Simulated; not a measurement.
`[NH2][Sn][Cl]` + dimethylamine → `C[N](C)[Sn][Cl]` + NH₃  (ligand exchange at the Sn–N bond)

Computed with an electronic-structure code on PBE0-D4/def2-TZVP structures; ΔE is electronic, products minus reactants. CBS: MP2 limit from def2 TZ/QZ plus the TZ coupled-cluster correction, frozen cores. This one scheme is used for every species. Functionals use def2-TZVPP. def2 core potentials past Kr. For Sn outer-core shells are correlated without core-valence functions, which leaves a few kJ/mol of doubt a bond. Each species was taken in one conformer, which may not be the lowest.

CCSD(T)/CBS gives -0.15 eV.

(1) Another level gave -0.03 eV. Which?
A. PBE0-D4/def2-TZVPP
B. RPA@PBE/def2-TZVPP
C. ωB97X-V/def2-TZVPP
D. CAM-B3LYP/def2-TZVPP

(2) What do rigid-rotor, harmonic-oscillator terms from PBE0-D4/def2-TZVP frequencies (298.15 K, 1 bar) make of the CCSD(T)/CBS value? (Estimate.)

Largest T1 diagnostic among the species: 0.017.

## Answers

(1) C. ωB97X-V -0.03, PBE0-D4 -0.09, RPA@PBE/def2-TZVPP -0.14, CAM-B3LYP 0.02 eV.

(2) The calculation gave: ΔZPE = -0.03 eV, ΔH = -0.15 eV, ΔS = -21 J/(mol·K), ΔG = -0.09 eV.

From BLYP to BHLYP (50 % exact exchange), in def2-TZVPP and without D4, ΔE moves by +0.07 eV. The D4 term adds −0.11 eV with B3LYP and −0.06 eV with PBE0; it sums over pairs of atoms, weighted by their polarisabilities, and B3LYP, whose exchange is more repulsive, gets the larger term. In def2-TZVPP, CCSD(T) changes the Hartree–Fock value by −0.30 eV (the triples alone add −0.06 eV) and MP2 changes it by −0.36 eV.

B3LYP here is the variant with VWN-RPA as its local correlation; programs differ in this.

CCSD(T)/CBS has its own doubt, a few kJ/mol and more with outer-core shells, so smaller differences from it don't rank the levels.

Wall times of runs on species here (4 to 11 atoms): PBE0-D4/def2-TZVPP single point (4 runs), 0.46 to 3.4 s each; wB97X-V/def2-TZVPP single point (4 runs), 1.9 to 8.5 s each; PBE0-D4/def2-TZVP relaxation (4 runs), 2.4 to 25 s each; CCSD(T)/def2-TZVPP single point (4 runs), 1.6 s to 4.6 min each; PBE0-D4/def2-TZVP vibrational analysis (4 runs), 7.5 s to 2.9 min each. They ran on 2 to 4 threads of various AMD EPYC and Arm Neoverse processors (where recorded). Some hosts were shared, so the times are rough. The program was a development build.
